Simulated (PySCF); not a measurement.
Record of a relaxation.

PtCpMe(PH3), C6H11PPt (singlet state).
Bonds: Pt1–C2, Pt1–C3, Pt1–C4, Pt1–C5, Pt1–C6, Pt1–C12, Pt1–P16, C2–C3, C2–C6, C3–C4, C4–C5, C5–C6. Hydrogens: H7 on C2; H8 on C3; H9 on C4; H10 on C5; H11 on C6; H13, H14, H15 on C12; H17, H18, H19 on P16.

Computed by this run: PySCF, PBE0-D3(BJ)/def2-SVP geometry optimisation, gas phase, def2 core potentials past Kr; density fitting, grid level 1; the optimiser is geomeTRIC in internal coordinates, started from a GFN2-xTB structure with every atom displaced at random (about 0.03 Å). 7 of its 18 geometries are shown. The frame can shift and turn from step to step; on so coarse a grid that alone can change the energy by a few meV, and forces under 0.02 eV/Å are noise.

Step 0: E = -18918.1487 eV, largest atomic force 9.302 eV/Å
```
atom  x, y, z in Å  |  force x, y, z in eV/Å
Pt1     0.050    0.025   -0.325   -0.879   0.675  -0.954
C2     -1.050    0.366    1.783    0.886   0.114   0.177
C3      0.060    1.165    1.672    4.562   1.150   0.244
C4      1.311    0.297    1.423   -9.105  -1.853   0.444
C5      0.718   -1.084    1.541    1.300   1.472   0.800
C6     -0.659   -0.986    1.763   -0.030  -2.057   0.406
H7     -1.989    0.727    2.058   -1.908   0.575   0.164
H8      0.230    2.255    1.828   -0.754  -0.709  -0.276
H9      2.250    0.583    1.548    4.615   1.333   0.148
H10     1.338   -1.952    1.645    0.148  -0.742  -0.223
H11    -1.332   -1.837    2.007    0.444   0.496  -0.462
C12     1.537    0.105   -1.720   -2.627   0.652  -2.305
H13     1.243    0.817   -2.599    0.792  -0.970   1.478
H14     1.589   -0.896   -2.130    0.325  -0.565  -0.361
H15     2.444    0.363   -1.264    1.754   0.697   0.669
P16    -1.565    0.055   -1.890    0.730  -1.237   0.190
H17    -2.548    1.015   -2.012   -0.585   0.909   0.164
H18    -2.467   -1.042   -1.998   -0.029  -0.070   0.187
H19    -1.224    0.018   -3.246    0.360   0.131  -0.491
```

Step 3: E = -18919.3389 eV, largest atomic force 0.614 eV/Å
```
atom  x, y, z in Å  |  force x, y, z in eV/Å
Pt1    -0.017    0.024   -0.330   -0.508   0.109  -0.142
C2     -1.035    0.386    1.857    0.216  -0.130   0.024
C3      0.134    1.177    1.746   -0.157   0.106   0.093
C4      1.222    0.289    1.496    0.497   0.101   0.346
C5      0.742   -1.064    1.654   -0.033  -0.232   0.180
C6     -0.646   -1.007    1.848    0.186   0.255   0.054
H7     -2.049    0.753    2.036    0.099  -0.004  -0.089
H8      0.207    2.261    1.813   -0.094   0.016  -0.101
H9      2.280    0.588    1.457   -0.344  -0.131  -0.104
H10     1.363   -1.958    1.654   -0.030  -0.032  -0.120
H11    -1.315   -1.854    1.989   -0.008  -0.013  -0.084
C12     1.434    0.078   -1.782    0.216  -0.008   0.009
H13     1.201    0.801   -2.581    0.028  -0.027   0.003
H14     1.574   -0.918   -2.236   -0.004   0.043   0.006
H15     2.389    0.386   -1.323   -0.095  -0.036  -0.038
P16    -1.533    0.006   -1.925    0.061   0.025  -0.003
H17    -2.468    1.078   -1.991    0.005  -0.043  -0.024
H18    -2.466   -1.063   -2.029   -0.012  -0.004  -0.010
H19    -1.079    0.028   -3.270   -0.024   0.004   0.000
```

Step 6: E = -18919.3757 eV, largest atomic force 0.142 eV/Å
```
atom  x, y, z in Å  |  force x, y, z in eV/Å
Pt1    -0.053    0.040   -0.321   -0.082   0.103   0.052
C2     -1.002    0.385    1.868   -0.073  -0.002  -0.018
C3      0.162    1.178    1.757    0.056   0.030  -0.004
C4      1.250    0.284    1.524   -0.058  -0.036  -0.036
C5      0.767   -1.072    1.672    0.028   0.019  -0.022
C6     -0.617   -1.003    1.864   -0.001  -0.061   0.009
H7     -2.014    0.760    2.017    0.008  -0.015   0.017
H8      0.207    2.266    1.769    0.019  -0.011   0.004
H9      2.294    0.569    1.410    0.063   0.025   0.004
H10     1.371   -1.975    1.600   -0.003   0.005   0.013
H11    -1.296   -1.849    1.960   -0.003   0.000   0.006
C12     1.413    0.083   -1.768    0.005  -0.030  -0.012
H13     1.207    0.814   -2.566    0.009  -0.014   0.018
H14     1.543   -0.911   -2.227    0.005   0.002  -0.007
H15     2.361    0.368   -1.288    0.009   0.001  -0.007
P16    -1.557    0.014   -1.912   -0.005  -0.013  -0.033
H17    -2.511    1.069   -1.995    0.005   0.000   0.008
H18    -2.480   -1.065   -2.017    0.008  -0.005   0.001
H19    -1.107    0.037   -3.259    0.009  -0.001   0.009
```

Step 8: E = -18919.3780 eV, largest atomic force 0.096 eV/Å
```
atom  x, y, z in Å  |  force x, y, z in eV/Å
Pt1    -0.070    0.053   -0.315    0.025   0.093   0.007
C2     -0.988    0.383    1.880    0.011   0.015   0.003
C3      0.179    1.176    1.761    0.018  -0.009  -0.012
C4      1.261    0.282    1.510    0.018   0.009  -0.028
C5      0.779   -1.074    1.659    0.004  -0.015  -0.018
C6     -0.602   -1.006    1.870    0.006  -0.005   0.009
H7     -1.996    0.759    2.050    0.002  -0.018   0.007
H8      0.238    2.262    1.775   -0.034   0.010   0.014
H9      2.305    0.571    1.385   -0.022  -0.015   0.004
H10     1.384   -1.975    1.575   -0.009  -0.009   0.012
H11    -1.280   -1.853    1.970   -0.002   0.000   0.009
C12     1.393    0.082   -1.771   -0.029  -0.066   0.005
H13     1.191    0.819   -2.564    0.009   0.024  -0.002
H14     1.503   -0.911   -2.239    0.009   0.002   0.005
H15     2.348    0.348   -1.295    0.001   0.004  -0.007
P16    -1.574    0.025   -1.906   -0.008  -0.033  -0.019
H17    -2.539    1.068   -1.991    0.003   0.000   0.003
H18    -2.480   -1.067   -2.018   -0.002   0.004   0.002
H19    -1.115    0.052   -3.250    0.001   0.012   0.005
```

Step 11: E = -18919.3804 eV, largest atomic force 0.089 eV/Å
```
atom  x, y, z in Å  |  force x, y, z in eV/Å
Pt1    -0.092    0.085   -0.310    0.063   0.021  -0.060
C2     -0.940    0.374    1.919    0.013  -0.038   0.029
C3      0.223    1.169    1.764   -0.023  -0.015  -0.017
C4      1.295    0.276    1.467   -0.003   0.015   0.011
C5      0.816   -1.081    1.625   -0.022  -0.005   0.033
C6     -0.554   -1.015    1.892   -0.002   0.007   0.013
H7     -1.941    0.743    2.140   -0.004   0.015  -0.013
H8      0.276    2.255    1.795    0.000  -0.002  -0.003
H9      2.335    0.564    1.312   -0.008  -0.007  -0.006
H10     1.414   -1.985    1.519    0.008   0.005  -0.012
H11    -1.229   -1.861    2.015    0.004  -0.002   0.000
C12     1.339    0.070   -1.796    0.021   0.005  -0.002
H13     1.157    0.832   -2.570   -0.010  -0.008   0.000
H14     1.403   -0.917   -2.281   -0.011   0.000  -0.004
H15     2.315    0.291   -1.337   -0.004  -0.008   0.005
P16    -1.616    0.054   -1.885   -0.003   0.019   0.033
H17    -2.599    1.081   -1.951   -0.008  -0.001   0.000
H18    -2.504   -1.052   -2.006   -0.002  -0.001  -0.002
H19    -1.162    0.109   -3.229   -0.008   0.000  -0.006
```

Step 14: E = -18919.3828 eV, largest atomic force 0.052 eV/Å
```
atom  x, y, z in Å  |  force x, y, z in eV/Å
Pt1    -0.088    0.114   -0.316   -0.008   0.018  -0.016
C2     -0.893    0.349    1.948   -0.046  -0.017  -0.018
C3      0.258    1.151    1.756   -0.011   0.017   0.025
C4      1.328    0.264    1.429   -0.022  -0.028   0.003
C5      0.856   -1.096    1.603    0.002   0.003   0.036
C6     -0.502   -1.037    1.917    0.010  -0.006   0.001
H7     -1.889    0.720    2.192    0.004  -0.007   0.001
H8      0.299    2.238    1.797    0.035  -0.004  -0.020
H9      2.362    0.552    1.251    0.033   0.024   0.003
H10     1.454   -1.997    1.473    0.006   0.007  -0.005
H11    -1.169   -1.887    2.060    0.002  -0.002  -0.005
C12     1.304    0.056   -1.835   -0.008  -0.014  -0.002
H13     1.135    0.841   -2.588    0.002  -0.004   0.003
H14     1.303   -0.924   -2.340    0.001   0.002  -0.007
H15     2.300    0.217   -1.396    0.005   0.001  -0.004
P16    -1.661    0.110   -1.846   -0.024   0.011  -0.011
H17    -2.653    1.130   -1.858    0.008   0.000   0.008
H18    -2.547   -0.999   -1.958    0.005  -0.001   0.002
H19    -1.260    0.193   -3.206    0.008  -0.001   0.005
```

Step 17: E = -18919.3843 eV, largest atomic force 0.026 eV/Å
```
atom  x, y, z in Å  |  force x, y, z in eV/Å
Pt1    -0.082    0.126   -0.319   -0.005   0.018   0.014
C2     -0.891    0.333    1.942    0.016   0.004  -0.021
C3      0.258    1.141    1.751    0.007  -0.009  -0.003
C4      1.334    0.260    1.431    0.017   0.013  -0.009
C5      0.871   -1.102    1.615    0.001  -0.002  -0.009
C6     -0.486   -1.052    1.926    0.004   0.003  -0.002
H7     -1.889    0.698    2.182   -0.003  -0.005   0.008
H8      0.304    2.228    1.784   -0.017   0.003   0.002
H9      2.369    0.557    1.259   -0.018  -0.007   0.009
H10     1.476   -1.998    1.484   -0.004  -0.004   0.011
H11    -1.148   -1.906    2.068   -0.002   0.000   0.000
C12     1.293    0.041   -1.852   -0.009  -0.017  -0.003
H13     1.137    0.840   -2.594    0.006   0.006   0.001
H14     1.258   -0.931   -2.372    0.003  -0.001   0.004
H15     2.299    0.167   -1.425    0.000  -0.001   0.002
P16    -1.669    0.143   -1.834    0.010  -0.007   0.005
H17    -2.658    1.167   -1.816   -0.001   0.001  -0.004
H18    -2.558   -0.964   -1.951   -0.003   0.001  -0.002
H19    -1.281    0.245   -3.196   -0.001   0.003  -0.002
```

Task: Summarise the path.

Result: The energy falls by 1.2356 eV from step 0 to step 17; nine tenths of that is first reached at step 2. It falls at every step. The largest force goes from 9.302 to 0.026 eV/Å. Among the bonds Pt1–C5 changes most, from 2.271 to 2.482 Å; the atoms move by 0.134 Å rms after alignment.

Task: Follow the three bonds and two angles with the largest change from start to end.

Result: 
```json
{"step": "0", "E above end (eV)": "1.2356", "largest force (eV/Å)": "9.302", "Pt1–C5 (Å)": "2.271", "Pt1–C6 (Å)": "2.426", "C3–C4 (Å)": "1.542", "Pt1–C4–H9 (°)": "133.5", "Pt1–C2–H7 (°)": "133.9"}
{"step": "1", "E above end (eV)": "0.2621", "largest force (eV/Å)": "1.784", "Pt1–C5 (Å)": "2.334", "Pt1–C6 (Å)": "2.466", "C3–C4 (Å)": "1.453", "Pt1–C4–H9 (°)": "128.7", "Pt1–C2–H7 (°)": "131.0"}
{"step": "2", "E above end (eV)": "0.1206", "largest force (eV/Å)": "0.888", "Pt1–C5 (Å)": "2.354", "Pt1–C6 (Å)": "2.480", "C3–C4 (Å)": "1.429", "Pt1–C4–H9 (°)": "125.8", "Pt1–C2–H7 (°)": "128.6"}
{"step": "3", "E above end (eV)": "0.0455", "largest force (eV/Å)": "0.614", "Pt1–C5 (Å)": "2.387", "Pt1–C6 (Å)": "2.491", "C3–C4 (Å)": "1.427", "Pt1–C4–H9 (°)": "122.7", "Pt1–C2–H7 (°)": "125.8"}
{"step": "4", "E above end (eV)": "0.0160", "largest force (eV/Å)": "0.241", "Pt1–C5 (Å)": "2.417", "Pt1–C6 (Å)": "2.492", "C3–C4 (Å)": "1.430", "Pt1–C4–H9 (°)": "120.0", "Pt1–C2–H7 (°)": "123.2"}
{"step": "5", "E above end (eV)": "0.0117", "largest force (eV/Å)": "0.202", "Pt1–C5 (Å)": "2.420", "Pt1–C6 (Å)": "2.490", "C3–C4 (Å)": "1.428", "Pt1–C4–H9 (°)": "119.7", "Pt1–C2–H7 (°)": "122.8"}
{"step": "6", "E above end (eV)": "0.0086", "largest force (eV/Å)": "0.142", "Pt1–C5 (Å)": "2.424", "Pt1–C6 (Å)": "2.485", "C3–C4 (Å)": "1.427", "Pt1–C4–H9 (°)": "119.6", "Pt1–C2–H7 (°)": "122.6"}
{"step": "7", "E above end (eV)": "0.0075", "largest force (eV/Å)": "0.110", "Pt1–C5 (Å)": "2.425", "Pt1–C6 (Å)": "2.485", "C3–C4 (Å)": "1.427", "Pt1–C4–H9 (°)": "119.6", "Pt1–C2–H7 (°)": "122.7"}
{"step": "8", "E above end (eV)": "0.0063", "largest force (eV/Å)": "0.096", "Pt1–C5 (Å)": "2.427", "Pt1–C6 (Å)": "2.486", "C3–C4 (Å)": "1.426", "Pt1–C4–H9 (°)": "119.7", "Pt1–C2–H7 (°)": "122.9"}
{"step": "9", "E above end (eV)": "0.0053", "largest force (eV/Å)": "0.096", "Pt1–C5 (Å)": "2.429", "Pt1–C6 (Å)": "2.489", "C3–C4 (Å)": "1.426", "Pt1–C4–H9 (°)": "119.8", "Pt1–C2–H7 (°)": "123.2"}
{"step": "10", "E above end (eV)": "0.0046", "largest force (eV/Å)": "0.095", "Pt1–C5 (Å)": "2.432", "Pt1–C6 (Å)": "2.496", "C3–C4 (Å)": "1.426", "Pt1–C4–H9 (°)": "119.8", "Pt1–C2–H7 (°)": "123.4"}
{"step": "11", "E above end (eV)": "0.0039", "largest force (eV/Å)": "0.089", "Pt1–C5 (Å)": "2.435", "Pt1–C6 (Å)": "2.504", "C3–C4 (Å)": "1.427", "Pt1–C4–H9 (°)": "119.7", "Pt1–C2–H7 (°)": "123.6"}
{"step": "12", "E above end (eV)": "0.0033", "largest force (eV/Å)": "0.070", "Pt1–C5 (Å)": "2.440", "Pt1–C6 (Å)": "2.516", "C3–C4 (Å)": "1.427", "Pt1–C4–H9 (°)": "119.6", "Pt1–C2–H7 (°)": "123.6"}
{"step": "13", "E above end (eV)": "0.0024", "largest force (eV/Å)": "0.061", "Pt1–C5 (Å)": "2.447", "Pt1–C6 (Å)": "2.530", "C3–C4 (Å)": "1.427", "Pt1–C4–H9 (°)": "119.4", "Pt1–C2–H7 (°)": "123.5"}
{"step": "14", "E above end (eV)": "0.0015", "largest force (eV/Å)": "0.052", "Pt1–C5 (Å)": "2.457", "Pt1–C6 (Å)": "2.546", "C3–C4 (Å)": "1.427", "Pt1–C4–H9 (°)": "119.2", "Pt1–C2–H7 (°)": "123.2"}
{"step": "15", "E above end (eV)": "0.0008", "largest force (eV/Å)": "0.038", "Pt1–C5 (Å)": "2.467", "Pt1–C6 (Å)": "2.558", "C3–C4 (Å)": "1.427", "Pt1–C4–H9 (°)": "119.2", "Pt1–C2–H7 (°)": "123.0"}
{"step": "16", "E above end (eV)": "0.0003", "largest force (eV/Å)": "0.033", "Pt1–C5 (Å)": "2.476", "Pt1–C6 (Å)": "2.565", "C3–C4 (Å)": "1.427", "Pt1–C4–H9 (°)": "119.2", "Pt1–C2–H7 (°)": "122.9"}
{"step": "17", "E above end (eV)": "0.0000", "largest force (eV/Å)": "0.026", "Pt1–C5 (Å)": "2.482", "Pt1–C6 (Å)": "2.567", "C3–C4 (Å)": "1.427", "Pt1–C4–H9 (°)": "119.3", "Pt1–C2–H7 (°)": "122.9"}
```

The cost below is that of the whole optimisation. On Intel Xeon at 2.50 GHz, one thread, no GPU, on a shared host, this took 20 min wall, 18 min CPU and 0.88 GiB of memory at its peak.
